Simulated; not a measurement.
The numbers below are computed, except where a source is named.
All-electron atom: Gd2+ in [Xe] 4f7 5d0.5 5f0.5 (fractional occupations, a model configuration).

Level of theory: Dirac Kohn-Sham, AM05, spin-unpolarised, spherical densities, finite nucleus; open shells fill j = l - 1/2 first; Fermi nuclear charge, rms radius 5.1569 fm (a radial shooting solver on a logarithmic mesh with Libxc functionals).

Energy parts (eV):
| part | energy |
|---|---|
| total | -306703.48 |
| kinetic | 334335.14 |
| electron-nucleus | -752568.84 |
| Hartree | 118116.27 |
| exchange-correlation | -6586.04 |

Orbitals (lengths in bohr, moments of r in powers of bohr):
orbital  occ.  eigenvalue (eV)      <r>
1s1/2       2        -50014.65  0.02192
2s1/2       2        -8269.106  0.09281
2p1/2       2        -7855.246  0.07749
2p3/2       4        -7160.380  0.08433
3s1/2       2        -1845.373   0.2442
3p1/2       2        -1665.683   0.2338
3p3/2       4        -1523.181   0.2469
3d3/2       4        -1212.042   0.2188
3d5/2       6        -1180.963   0.2229
4s1/2       2        -384.4588   0.5532
4p1/2       2        -314.5117   0.5650
4p3/2       4        -282.6827   0.5948
4d3/2       4        -167.2779   0.6305
4d5/2       6        -161.5243   0.6410
4f5/2       6         -25.7682   0.8523
4f7/2       1         -25.0098   0.8639
5s1/2       2         -66.3944    1.328
5p1/2       2         -46.9653    1.480
5p3/2       4         -42.4850    1.569
5d3/2     0.5         -17.5952    2.241
5d5/2       0         -17.1926    2.284
5f5/2     0.5          -5.4936    6.373
5f7/2       0          -5.4877    6.385

The highest occupied level is 5f5/2 at -5.494 eV. The configuration is held as typed, so some empty levels lie below it. The electron density at the nucleus is 6.267e+05 e/bohr^3.

The calculation behind this needed 0.16 s of wall time on one thread (processor not recorded).
